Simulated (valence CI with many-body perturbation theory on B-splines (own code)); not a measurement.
Bh LXXVII: electric-dipole lines

Level of theory: relativistic CI+MBPT: three valence electrons over a frozen Dirac-Fock core [Ar] 3d10, radial functions for each j: 11 s, 11 p, 9 d, 7 f, 5 g, 2 h, 1 i, with the one-electron correlation potential Σ1, the two-electron term Σ2, the three-electron term Σ3, Breit, model QED; selected CI, second order for the rest (own B-spline code, finite nucleus).

The last digits are not significant, and no measured levels were compared; by estimate large intervals hold to a few tenths of a per cent, small ones and those within an open d or f shell to about a per cent.

Lines 51 to 100 of 281 in falling wavelength, among levels below 18602 × 10³ cm⁻¹, chosen from the strongest by gf and those to the six lowest levels. Wavelengths and rates use the calculated energies. Electric multipoles are in the length gauge, E1 and E2 with the static RPA response of the core. Weak lines are less certain than strong ones. Lines between different terms over intervals too small for the method are left out, as are lines whose strength nearly cancels. The highest levels of a list are the least certain.

Levels are named by their leading jj configuration (3d3/2^4 stands for four electrons in 3d with j = 3/2), which in mixed levels can hold well under half, so a name can repeat and another be missing. Letters in brackets count levels of one name in rising energy.

```tsv
λ vac (Å)	Upper	Lower	A (s⁻¹)	log gf	Branch %
58.24	(4p1/2 4p3/2 4d5/2) J=5/2 [b]	(4s 4p3/2 4d5/2) J=7/2 [a]	6.97e+10	-0.67	0.4
58.04	(4p1/2 4p3/2 4d5/2) J=7/2 [b]	(4s 4p3/2 4d5/2) J=7/2 [a]	4.30e+10	-0.76	0.4
58.04	(4p1/2^2 4p3/2) J=3/2	(4s 4p1/2 4p3/2) J=5/2	1.62e+11	-0.49	1.9
57.96	(4p1/2 4p3/2^2) J=5/2	(4s 4p3/2^2) J=5/2	7.50e+10	-0.64	0.4
57.11	(4p1/2 4p3/2 4d5/2) J=9/2	(4s 4p3/2 4d5/2) J=9/2	7.29e+10	-0.45	0.8
57.04	(4p1/2 4p3/2 4d3/2) J=5/2 [b]	(4s 4p3/2 4d3/2) J=7/2	1.23e+11	-0.44	0.4
55.74	(4p1/2 4p3/2 4d3/2) J=3/2 [b]	(4s 4p3/2 4d3/2) J=5/2 [a]	7.86e+10	-0.83	0.2
55.44	(4p1/2^2 4d3/2) J=3/2	(4s 4p1/2 4d3/2) J=3/2 [a]	4.96e+10	-1.04	12.9
54.18	(4p1/2^2 4p3/2) J=3/2	(4s 4p1/2 4p3/2) J=3/2 [a]	4.24e+10	-1.13	0.5
51.78	(4s 4p1/2 4d3/2) J=3/2 [a]	(4s 4p1/2 4p3/2) J=3/2 [b]	5.23e+10	-1.08	5.9
48.76	(4s 4p1/2 4d3/2) J=5/2	(4s 4p1/2 4p3/2) J=3/2 [b]	1.53e+10	-1.49	12.3
48.63	(4p1/2 4p3/2 4d3/2) J=5/2 [a]	(4p1/2 4p3/2^2) J=5/2	7.19e+10	-0.82	0.6
48.04	(4s 4p1/2 4d3/2) J=3/2 [a]	(4s 4p1/2 4p3/2) J=5/2	1.82e+10	-1.60	2.1
46.25	(4p1/2^2 4d3/2) J=3/2	(4p1/2^2 4p3/2) J=3/2	9.19e+10	-0.93	24.0
45.43	(4s 4p1/2 4d3/2) J=5/2	(4s 4p1/2 4p3/2) J=5/2	6.40e+10	-0.93	51.5
45.36	(4s 4p1/2 4d3/2) J=3/2 [a]	(4s 4p1/2 4p3/2) J=3/2 [a]	1.72e+10	-1.67	2.0
44.89	(4s 4p1/2 4d3/2) J=1/2	(4s 4p1/2 4p3/2) J=3/2 [b]	5.84e+09	-2.45	0.0
44.13	(4s 4p1/2 4d3/2) J=3/2 [b]	(4s 4p1/2 4p3/2) J=3/2 [b]	1.25e+10	-1.83	0.0
43.03	(4s 4p1/2 4d3/2) J=5/2	(4s 4p1/2 4p3/2) J=3/2 [a]	1.39e+09	-2.63	1.1
43.03	(4s^2 4d3/2) J=3/2	(4s^2 4p3/2) J=3/2	3.60e+10	-1.40	0.1
41.38	(4s 4p1/2 4d3/2) J=3/2 [b]	(4s 4p1/2 4p3/2) J=5/2	7.08e+08	-3.14	0.0
39.98	(4s 4p1/2 4d3/2) J=1/2	(4s 4p1/2 4p3/2) J=3/2 [a]	1.84e+10	-2.05	0.1
39.38	(4s 4p1/2 4d3/2) J=3/2 [b]	(4s 4p1/2 4p3/2) J=3/2 [a]	3.60e+10	-1.47	0.1
37.67	(4s 4p1/2 4f7/2) J=7/2 [b]	(4s 4p1/2 4d5/2) J=5/2 [b]	5.25e+11	-0.05	78.2
37.63	(4s 4p1/2 4f7/2) J=5/2	(4s 4p1/2 4d5/2) J=3/2	6.48e+11	-0.08	75.9
37.36	(4s 4p1/2 4f7/2) J=5/2	(4s 4p1/2 4d5/2) J=5/2 [b]	1.06e+11	-0.88	12.4
37.22	(4s^2 4f7/2) J=7/2	(4s^2 4d5/2) J=5/2	6.71e+11	0.05	99.8
37.16	(4p1/2^2 4f7/2) J=7/2	(4p1/2^2 4d5/2) J=5/2	4.97e+11	-0.08	59.4
37.12	(4s 4p1/2 4f7/2) J=7/2 [a]	(4s 4p1/2 4d5/2) J=5/2 [a]	5.97e+11	-0.01	96.8
37.04	(4s 4p1/2 4f7/2) J=9/2	(4s 4p1/2 4d5/2) J=7/2	4.97e+11	0.01	87.2
36.59	(4s 4p1/2 4f7/2) J=7/2 [b]	(4s 4p1/2 4d5/2) J=7/2	7.99e+10	-0.89	11.9
31.72	(4s 4p1/2 4d5/2) J=5/2 [a]	(4s 4p1/2 4p3/2) J=3/2 [b]	1.89e+10	-1.77	1.1
31.35	(4s 4p3/2 4d5/2) J=3/2 [a]	(4s 4p3/2^2) J=3/2	6.61e+11	-0.41	16.0
30.92	(4s 4p3/2 4d5/2) J=3/2 [a]	(4s 4p3/2^2) J=1/2	2.10e+11	-0.92	5.1
30.31	(4p1/2 4p3/2 4d5/2) J=5/2 [a]	(4p1/2 4p3/2^2) J=5/2	8.31e+11	-0.16	6.4
30.27	(4s 4p1/2 4d5/2) J=5/2 [a]	(4s 4p1/2 4p3/2) J=5/2	5.22e+10	-1.37	3.0
30.26	(4p1/2 4p3/2 4d5/2) J=3/2 [a]	(4p1/2 4p3/2^2) J=3/2	9.14e+11	-0.30	6.7
30.08	(4s 4p1/2 4d5/2) J=3/2	(4s 4p1/2 4p3/2) J=1/2	1.31e+12	-0.15	49.2
30.04	(4s 4p1/2 4d5/2) J=5/2 [b]	(4s 4p1/2 4p3/2) J=3/2 [b]	1.29e+12	0.02	76.1
29.88	(4s 4p1/2 4f5/2) J=5/2 [b]	(4s 4p1/2 4d3/2) J=3/2 [b]	6.95e+11	-0.25	43.0
29.86	(4s 4p1/2 4d5/2) J=3/2	(4s 4p1/2 4p3/2) J=3/2 [b]	3.83e+11	-0.69	14.4
29.76	(4s 4p3/2 4d5/2) J=5/2 [a]	(4s 4p3/2^2) J=5/2	1.12e+12	-0.05	23.3
29.75	(4s 4p1/2 4f5/2) J=3/2	(4s 4p1/2 4d3/2) J=3/2 [b]	2.45e+11	-0.89	13.4
29.70	(4p1/2^2 4d5/2) J=5/2	(4p1/2^2 4p3/2) J=3/2	1.43e+12	0.05	82.5
29.68	(4p1/2 4p3/2 4d5/2) J=3/2 [b]	(4p1/2 4p3/2^2) J=1/2	1.46e+12	-0.11	10.3
29.66	(4p1/2 4p3/2 4d5/2) J=1/2	(4p1/2 4p3/2^2) J=1/2	1.81e+12	-0.32	16.2
29.58	(4s 4p3/2 4d5/2) J=1/2	(4s 4p3/2^2) J=1/2	1.93e+12	-0.29	68.4
29.52	(4s 4p3/2 4d5/2) J=3/2 [b]	(4s 4p3/2^2) J=3/2	2.62e+11	-0.86	1.3
29.41	(4s 4p1/2 4f5/2) J=3/2	(4s 4p1/2 4d3/2) J=1/2	8.98e+11	-0.33	49.3
29.40	(4s 4p1/2 4d5/2) J=7/2	(4s 4p1/2 4p3/2) J=5/2	1.48e+12	0.19	96.5
```

The run behind this took 97 s on one thread of Arm Neoverse V2. The host was shared, so the time is rough.
